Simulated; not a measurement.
The numbers below are computed, except where a source is named.
Lr5+, configuration [Rn] 5f12.

Level of theory: Dirac Kohn-Sham, PBEsol, spin-unpolarised, spherical densities, point nucleus; open shells are shared between the two j in proportion to 2j + 1 (a radial shooting solver on a logarithmic mesh with Libxc functionals).

Energy parts (eV):
part                       energy
total                 -1027806.11
kinetic                1366826.25
electron-nucleus      -2748748.02
Hartree                 370014.22
exchange-correlation    -15898.56

Orbitals (lengths in bohr, moments of r in powers of bohr; r(max) is where P^2 peaks):
orbital,occ.,eigenvalue (eV),<r^4>,<r>,r(max)
1s1/2,2,-153864.8,1.035e-07,0.01138,0.006453
2s1/2,2,-30109.19,0.00001318,0.04690,0.04033
2p1/2,2,-29112.52,7.263e-06,0.03731,0.02770
2p3/2,4,-22269.92,0.00001721,0.04919,0.03821
3s1/2,2,-7908.781,0.0004700,0.1231,0.1149
3p1/2,2,-7460.952,0.0003906,0.1149,0.1056
3p3/2,4,-5837.965,0.0007293,0.1361,0.1262
3d3/2,4,-5171.859,0.0004477,0.1165,0.09608
3d5/2,6,-4868.520,0.0005296,0.1225,0.1013
4s1/2,2,-2188.571,0.009058,0.2651,0.2546
4p1/2,2,-1981.446,0.008982,0.2619,0.2498
4p3/2,4,-1534.851,0.01554,0.3019,0.2883
4d3/2,4,-1219.660,0.01528,0.2947,0.2746
4d5/2,6,-1142.084,0.01759,0.3059,0.2851
4f5/2,6,-726.7000,0.01574,0.2873,0.2363
4f7/2,8,-704.7665,0.01682,0.2926,0.2408
5s1/2,2,-561.8721,0.1425,0.5345,0.5145
5p1/2,2,-475.1884,0.1627,0.5491,0.5238
5p3/2,4,-355.9113,0.2848,0.6316,0.5994
5d3/2,4,-231.8542,0.4186,0.6836,0.6299
5d5/2,6,-214.3281,0.4899,0.7107,0.6529
6s1/2,2,-130.6660,2.989,1.143,1.060
6p1/2,2,-103.1093,4.325,1.245,1.135
6p3/2,4,-81.6722,8.191,1.464,1.330
5f5/2,5.14286,-75.0617,1.779,0.9165,0.7472
5f7/2,6.85714,-72.1335,1.978,0.9396,0.7623

The highest occupied level is 5f7/2 at -72.133 eV. Summed over all electrons, <r^2> = 40.36 bohr^2, which gives a Langevin (diamagnetic) susceptibility term of -32 x 10^-6 cm^3/mol. For comparison, the ionisation energy in NIST's Atomic Spectra Database is 80 eV (theoretical). In exact Kohn-Sham theory the highest level is minus the ionisation energy, but local and semilocal functionals leave it too shallow, through self-interaction and a potential that decays too fast; potentials with the right tail come closer. The density falls to 0.001 e/bohr^3 at r = 2.97 bohr.

Beside tabulated values, note that spin-unpolarised runs miss the spin-polarisation part of the exchange energy of open shells.

Run time: the calculation behind this took 0.17 s (wall time) on one thread (processor not recorded).
